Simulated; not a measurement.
`CC[O][GaH][F]` → `[F][GaH2]` + `CC=O`  (β-hydride elimination)

Calculated with an electronic-structure code (gas phase, PBE0-D4/def2-TZVP geometries, no zero-point term in ΔE). CCSD(T)/CBS adds triple-zeta CCSD(T) − MP2 to the extrapolated MP2 energy (def2 sets, frozen cores). This one scheme is used for every species. DFT in def2-TZVPP. For Ga outer-core shells are correlated without core-valence functions, which leaves a few kJ/mol of doubt a bond. Scalar relativity is left out up to krypton. Each species was taken in one conformer, which may not be the lowest.

```tsv
level	ΔE (kcal/mol)
PBE-QIDH	37.5
CCSD/def2-SVP	33.8
MP2/def2-TZVPP	37.8
CCSD(T)/def2-TZVPP	35.5
```

Task: What does CCSD(T)/CBS give? (An estimate is asked.)

Result: The calculation gave: +36.4 kcal/mol. The listed levels differ from it by 1.1, -2.6, 1.4, -0.9 kcal/mol.

Largest T1 diagnostic among the species: 0.014.

At CCSD(T), def2-SVP lies −2.8 kcal/mol from the extrapolated value and def2-TZVPP −0.9 kcal/mol. The D4 term adds +3.5 kcal/mol with B3LYP and +1.9 kcal/mol with PBE0; it sums over pairs of atoms, weighted by their polarisabilities, and B3LYP, whose exchange is more repulsive, gets the larger term. In def2-TZVPP, CCSD(T) changes the Hartree–Fock value by +7.5 kcal/mol (the triples alone add +0.4 kcal/mol) and MP2 changes it by +9.8 kcal/mol.

CCSD(T)/CBS has its own doubt, a few kJ/mol and more with outer-core shells, so smaller differences from it don't rank the levels.

B3LYP here is the variant with VWN-RPA as its local correlation; programs differ in this.

Wall-clock times of runs on species here (4 to 11 atoms): CCSD(T)/def2-SVP single point (3 runs), 0.55 to 12 s each; PBE0-D4/def2-TZVPP single point (3 runs), 0.75 to 3.8 s each; CCSD(T)/def2-TZVPP single point (3 runs), 6.5 s to 5.2 min each; PBE0-D4/def2-TZVP relaxation (3 runs), 9.5 s to 2 min each; PBE0-D4/def2-TZVP vibrational analysis (3 runs), 21 s to 3.2 min each. They ran on 2 to 4 threads of Arm Neoverse V1 or Arm Neoverse V2 (where recorded). Some hosts were shared, and the program was a development build.
